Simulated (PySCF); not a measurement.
**Finite-field polarisability of Fe²⁺ (iron, charge +2)**

[Ar] 3d6, high-spin 5D determinant. Calculation: PySCF 2.14, in aug-cc-pVDZ; no relativity, point nucleus. Frozen: [Ar]. Energy changes in a uniform field (μhartree):

```
axis  F (au)        HF       MP2      CCSD   CCSD(T)
   x  0.0078  -100.149  -110.837  -111.046  -112.080
   x  0.0156  -400.728  -443.536  -444.377  -448.524
   z  0.0086  -100.774  -108.374  -108.281  -108.891
   z  0.0172  -403.243  -433.694  -433.326  -435.773
```

By symmetry the remaining axis equals x.

Problem. Derive α along x at CCSD(T) from the two fields.

Solution. With ΔE = −αF²/2 − γF⁴/24, α = −(16 ΔE(F) − ΔE(2F))/(6F²) = 3.684 bohr³.

Problem. And the mean polarisability at each level?

Solution. The components xx, yy, zz at CCSD(T) are 3.684, 3.684, 2.944, the third axis being equal by symmetry to one of the two computed. Means: HF 3.103, MP2 3.405, CCSD 3.409, CCSD(T) 3.437 bohr³.

A double-zeta set is small for polarisabilities.
